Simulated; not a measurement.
Results of a calculation; reference values are marked as such.
All-electron atom: the bohrium ion Bh29+ in [Xe] 4f14 5d10 (the NIST ground configuration).

Code: a radial shooting solver on a logarithmic mesh with Libxc functionals. Model: Dirac Kohn-Sham, BLYP, spin-unpolarised, spherical densities, finite nucleus; Fermi nuclear charge, rms radius 5.97 fm (estimated from 0.836 A^(1/3) + 0.57 fm).

Energy parts (eV):
part                       energy
total                 -1128225.77
kinetic                1538162.29
electron-nucleus      -2992473.31
Hartree                 342641.69
exchange-correlation    -16556.44

Orbitals (lengths in bohr, moments of r in powers of bohr; r(90%) holds 90 % of the orbital's charge):
| orbital | occ. | eigenvalue (eV) | <r> | r(90%) | small-component weight |
|---|---|---|---|---|---|
| 1s1/2 | 2 | -170068.1 | 0.01070 | 0.0202 | 1.83e-01 |
| 2s1/2 | 2 | -34445.52 | 0.04394 | 0.0706 | 4.47e-02 |
| 2p1/2 | 2 | -33506.11 | 0.03454 | 0.0600 | 4.52e-02 |
| 2p3/2 | 4 | -25114.59 | 0.04705 | 0.0767 | 3.52e-02 |
| 3s1/2 | 2 | -9698.055 | 0.1157 | 0.172 | 1.57e-02 |
| 3p1/2 | 2 | -9246.677 | 0.1074 | 0.164 | 1.57e-02 |
| 3p3/2 | 4 | -7237.250 | 0.1296 | 0.195 | 1.28e-02 |
| 3d3/2 | 4 | -6529.733 | 0.1108 | 0.172 | 1.26e-02 |
| 3d5/2 | 6 | -6167.048 | 0.1170 | 0.180 | 1.20e-02 |
| 4s1/2 | 2 | -3256.359 | 0.2479 | 0.355 | 6.05e-03 |
| 4p1/2 | 2 | -3039.766 | 0.2437 | 0.354 | 5.97e-03 |
| 4p3/2 | 4 | -2472.613 | 0.2844 | 0.410 | 4.85e-03 |
| 4d3/2 | 4 | -2133.901 | 0.2761 | 0.407 | 4.62e-03 |
| 4d5/2 | 6 | -2037.428 | 0.2871 | 0.422 | 4.38e-03 |
| 4f5/2 | 6 | -1594.197 | 0.2661 | 0.405 | 4.04e-03 |
| 4f7/2 | 8 | -1566.043 | 0.2713 | 0.412 | 3.94e-03 |
| 5s1/2 | 2 | -1356.543 | 0.4835 | 0.677 | 2.35e-03 |
| 5p1/2 | 2 | -1260.288 | 0.4908 | 0.692 | 2.27e-03 |
| 5p3/2 | 4 | -1088.595 | 0.5591 | 0.784 | 1.88e-03 |
| 5d3/2 | 4 | -943.0580 | 0.5802 | 0.824 | 1.70e-03 |
| 5d5/2 | 6 | -915.0791 | 0.5981 | 0.848 | 1.63e-03 |

The highest occupied level is 5d5/2 at -915.08 eV. Summed over all electrons, <r^2> = 9.430 bohr^2, which gives a Langevin (diamagnetic) susceptibility term of -7.47 x 10^-6 cm^3/mol. The electron density at the nucleus is 2.244e+07 e/bohr^3.

Timing: the run behind this took 0.11 s of wall time on one thread (processor not recorded).
